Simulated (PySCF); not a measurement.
# Excitation energy of Rn⁺ by level of theory

Rn⁺ [Xe] 4f14 5d10 6s2 6p5 (2P) → Rn⁺ [Xe] 4f14 5d10 6s2 6p4 6d1 (high-spin determinant), as a difference of total energies. All numbers are calculated (PySCF 2.14, a scalar-relativistic core potential, in aug-cc-pVTZ-PP with ECP60MDF). Correlated levels: valence: 5s2 5p6 5d10 frozen. The calculations carry no spin-orbit coupling.

| method | excitation energy (cm⁻¹) |
| --- | --- |
| UHF | 87574 |
| MP2 (valence) | 91145 |
| SCS-MP2 (valence) | 91901 |
| CCSD (valence) | 90714 |
| CCSD(T) (valence) | 90569 |

Spin-orbit coupling is strong in these open shells (close to jj coupling). The scalar numbers leave it out and a first-order estimate fails, so it can dominate the gap to the real levels.

The promoted electron is Rydberg-like, and one or two diffuse shells describe it only roughly, which tends to raise the upper state.

One determinant can mix LS terms or lose the atom's symmetry, so its energy needn't be that of a pure term.
